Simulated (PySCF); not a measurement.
Ge(H)(vinyl)(NH2)2 (C2H8GeN2), SMILES [NH2][GeH]([CH]=C)[NH2].

The structure is a stationary point at B3LYP-D3(BJ)/def2-SVP. The values are those of a single conformer.

Vertical ionisation energy (IE) and electron affinity (EA) in eV. Rows of orbital energies are one-electron estimates. Where ΔSCF, EOM or ADC give a negative EA the extra electron is unbound and the value depends on the basis.

| level | IE | EA |
|---|---|---|
| −ε(HOMO), −ε(LUMO), M06-2X/def2-TZVP (PySCF) | ? | ? |
| −ε(HOMO), −ε(LUMO), PBE/def2-TZVP (PySCF) | 5.61 | 1.37 |

Question: Fill in the missing entries. (An estimate is asked for; the answer gives what the named calculation found.)

Answer: 
- −ε(HOMO), −ε(LUMO), M06-2X/def2-TZVP (PySCF), IE: 8.47
- −ε(HOMO), −ε(LUMO), M06-2X/def2-TZVP (PySCF), EA: -0.48
